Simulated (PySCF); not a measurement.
## A survey of ³³S NMR shifts

- PBE0/pcSseg-1 with gauge-including orbitals
- structure optimised with GFN2-xTB
- program: PySCF 2.14.0 with density-fitted response routines
- one averaged value for each set of equivalent atoms, non-relativistic Hamiltonian, one conformer, gas phase

Shieldings were converted by a linear fit to measured shifts: ³³S: δ = 158.28 − 0.937σ (rms 33.3 ppm, 20 shifts vs sulfate, solution or neat liquid). A few per cent of atoms miss by over 2 rms, more outside the fitted compound classes.

Give the ³³S shifts of `C#C[SiH2]SCCC`, `O=S(=O)(O)C([SiH3])=C=S`, `CC(=S)C1C[SiH2]C1`, `CSSCCC(F)(F)F`, `CCCNc1cscc1S`, `C/C=C/C=C/S[SiH3]`, `C#C[SiH2]SC(C)C`.

## Answers


```csv
compound,environment,δ (ppm)
C#C[SiH2]SCCC,"sulfur bonded to C, Si",-425
[O:1]=[S:2](=[O:3])([OH:4])[C:5]([SiH3:6])=[C:7]=[S:8],S2: sulfonyl sulfur,-14
[O:1]=[S:2](=[O:3])([OH:4])[C:5]([SiH3:6])=[C:7]=[S:8],S8: thione sulfur,-44
CC(=S)C1C[SiH2]C1,thione sulfur,504
[CH3:1][S:2][S:3][CH2:4][CH2:5][C:6]([F:7])([F:8])[F:9],S3: disulfide sulfur,-245
[CH3:1][S:2][S:3][CH2:4][CH2:5][C:6]([F:7])([F:8])[F:9],S2: disulfide sulfur,-320
[CH3:1][CH2:2][CH2:3][NH:4][c:5]1[cH:6][s:7][cH:8][c:9]1[SH:10],S7: aromatic ring sulfur,-142
[CH3:1][CH2:2][CH2:3][NH:4][c:5]1[cH:6][s:7][cH:8][c:9]1[SH:10],S10: thiol sulfur,-358
C/C=C/C=C/S[SiH3],"sulfur bonded to C, Si",-417
C#C[SiH2]SC(C)C,"sulfur bonded to C, Si",-394
```

Run times: 7 timed runs behind this (PBE0/pcSseg-1 NMR shielding; inputs of 12 to 21 atoms) took 14 s to 1.8 min of wall time each (median 51 s), on one thread of various AMD EPYC, Arm Neoverse and Intel Xeon processors. The hosts were shared, so the times are rough.
